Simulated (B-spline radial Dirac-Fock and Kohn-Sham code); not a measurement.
# Ionisation of each subshell: Br⁵⁺

System: bromine as Br⁵⁺, configuration [Ar] 3d10 4s2, inside a Watson sphere of charge -5 and radius 1.6 Å (a model of the Madelung potential; inside it an electron's potential energy is raised by 45.0 eV); nuclear rms radius 4.1629 fm (A = 79).

These are calculated numbers from an atomic code on a B-spline grid; the model is Dirac-Fock energy differences between relaxed states, corrected for Breit and QED terms. Correlation and solid-state effects are left out. Energies are counted from the vacuum level.

All terms are in eV, carry their sign (relaxation lowers the binding energy) and add up to the binding energy; ⟨r⟩ is the mean radius of the orbital in the initial state.

```csv
subshell,−ε (Koopmans),relaxation,Breit,QED,binding energy,⟨r⟩ (bohr)
1s,13593.5,-48.32,-20.14,-9.83,13515.2,0.043
2s,1853.4,-22.55,-1.55,-1.08,1828.2,0.189
2p1/2,1664.8,-24.95,-2.69,0.13,1637.3,0.163
2p3/2,1616.9,-24.47,-1.76,0.02,1590.6,0.167
3s,303.2,-4.77,-0.18,-0.17,298.0,0.547
3p1/2,235.6,-4.87,-0.32,0.02,230.4,0.555
3p3/2,228.3,-4.69,-0.18,0.01,223.5,0.564
3d3/2,112.0,-4.92,-0.04,0.02,107.1,0.577
3d5/2,110.8,-4.84,0.01,0.02,106.0,0.581
4s,40.59,-0.22,-0.03,-0.02,40.33,1.495
```

For the deepest level, K (1s), the Breit terms make up -0.149 % of the binding energy, QED -0.073 % and orbital relaxation -0.358 %.

Spin-orbit splittings: 2p 46.67 eV, 3p 6.94 eV, 3d 1.04 eV.
